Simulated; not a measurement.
C$_{3}$H$_{10}$BN, SMILES `CBN(C)C`. Charge 0, multiplicity 1.

```xyz
15

C    -1.5189    0.4510    1.4704
B    -1.0471   -0.1760    0.1108
N     0.2554   -0.1513   -0.3876
C     0.6079   -0.7536   -1.6529
C     1.3917    0.4553    0.2639
H    -2.3212    1.1731    1.2807
H    -1.9738   -0.3274    2.0935
H    -0.7569    0.9522    2.0703
H    -1.8582   -0.7337   -0.5821
H    -0.2746   -1.1984   -2.1091
H     1.3669   -1.5339   -1.5183
H     1.0223   -0.0067   -2.3411
H     1.1023    0.9005    1.2128
H     2.1740   -0.2890    0.4551
H     1.8302    1.2381   -0.3665
```

List the harmonic frequencies (cm⁻¹, unscaled) at PBE0-D4/def2-TZVP. (Estimate.)

Computed: 88, 154, 197, 245, 282, 346, 412, 479, 716, 736, 915, 955, 1022, 1076, 1097, 1121, 1177, 1207, 1273, 1332, 1431, 1442, 1454, 1469, 1475, 1482, 1488, 1495, 1569, 2558, 3011, 3018, 3035, 3057, 3063, 3090, 3124, 3156, 3169.

Is this a minimum?

Yes, all 39 modes are real.

Give the ideal-gas thermochemistry at 298.15 K and 1 bar (rigid rotor, harmonic oscillator; point group Cs, symmetry number 1).

Zero-point energy 349.4 kJ/mol; H(298) − E = 370.7 kJ/mol; entropy 336.8 J/(mol·K), of which translation 162.0, rotation 108.2, vibration 66.6; G(298) − E = 270.2 kJ/mol. Modes under 100 cm⁻¹ are hindered rotations or soft bends, so the harmonic entropy is rough.

And at 400, 500, 600, 800 and 1000 K?


| T (K) | H − E (kJ/mol) | S (J/mol/K) | G − E (kJ/mol) |
| --- | --- | --- | --- |
| 400 | 383.4 | 373.5 | 234.1 |
| 500 | 398.8 | 407.6 | 195.0 |
| 600 | 416.6 | 440.0 | 152.6 |
| 800 | 458.3 | 499.8 | 58.5 |
| 1000 | 506.5 | 553.4 | -46.9 |

Wall times of runs on this molecule (15 atoms): PBE0-D4/def2-TZVP relaxation, 59 s; PBE0-D4/def2-TZVP vibrational analysis, 2.1 min. They ran on one NVIDIA H100 GPU, with 2 threads (processor not recorded). Some GPUs were shared, and the program was a development build.
